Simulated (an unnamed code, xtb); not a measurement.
Ranking isomers of C6H3FSSe

4 gas-phase structures of C6H3FSSe, from a drawn sample of its isomers (lower ones may exist). Each was relaxed with GFN2-xTB:

A. `Fc1c[se]c2ccsc12`, a singlet
B. `Fc1cc2sccc2[se]1`, a singlet
C. `Fc1cc2[se]ccc2s1`, a singlet
D. `Fc1csc2cc[se]c12`, a singlet

Q: Which do you expect lowest at r2SCAN-D4/def2-SVP, and how would the others follow?

A: Calculated order at r2SCAN-D4/def2-SVP: A (0.0), D (0.1), B (2.2), C (2.4) kcal/mol. Less than 1 kcal/mol parts A and D; B and C, so the order within those pairs means little.

Energies above the lowest of each column, in kcal/mol; the last columns are at PBE-D3(BJ)/def2-SVP geometries:

| structure | GFN2-xTB | HF/STO-3G | r2SCAN-D4/def2-SVP | PBE-D3(BJ)/def2-SVP | CCSD(T)/def2-SVP + ΔMP2/def2-TZVPP |
| --- | --- | --- | --- | --- | --- |
| A | 0.2 | 1.0 | 0.0 | 0.0 | 0.0 |
| D | 0.1 | 1.3 | 0.1 | 0.0 | 0.2 |
| B | 0.0 | 0.1 | 2.2 | 1.7 | 2.7 |
| C | 1.4 | 0.0 | 2.4 | 2.0 | 3.0 |

CCSD(T)/def2-SVP + ΔMP2/def2-TZVPP puts A lowest, with D within 1 kcal/mol; HF/STO-3G picks C. ΔMP2 is the change of the MP2 energy from the smaller to the larger basis.

Over these structures GFN2-xTB departs from r2SCAN-D4/def2-SVP by 0.8 kcal/mol on average once a common shift is removed. The r2SCAN-D4/def2-SVP energy: about 1.4 s on a shared host (unnamed code, xtb 6.7.1).

Hardware used for the timed runs behind this: 4 threads of Intel Xeon 6975P-C (Granite Rapids). The machines were shared with other jobs. The unnamed code was a development build.
